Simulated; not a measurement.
Input:

Input:
```yaml
crystal:
  periodic: [false, false, false]
  atoms:
    - {symbol: B, position_ang: [-0.68769649, 0.03238773, -0.00669838]}
    - {symbol: N, position_ang: [0.68858119, -0.02485415, 0.00068380]}
    - {symbol: H, position_ang: [-1.29645385, -0.96831691, -0.02750328]}
    - {symbol: H, position_ang: [-1.21166170, 1.08012097, 0.00816746]}
    - {symbol: H, position_ang: [1.28303862, 0.78730978, 0.01837886]}
    - {symbol: H, position_ang: [1.21338840, -0.88370912, -0.01109319]}
basis:
  gaussian:
    orbitals: def2-TZVP
hamiltonian:
  xc: b3lyp
  dispersion: d3bj
relax: {f_tol: 0.002, max_steps: 150}
```

Question: Which total energy does the run end on?

Answer: -82.08521 Eh (B3LYP-D3(BJ)/def2-TZVP). The basis has 86 functions.
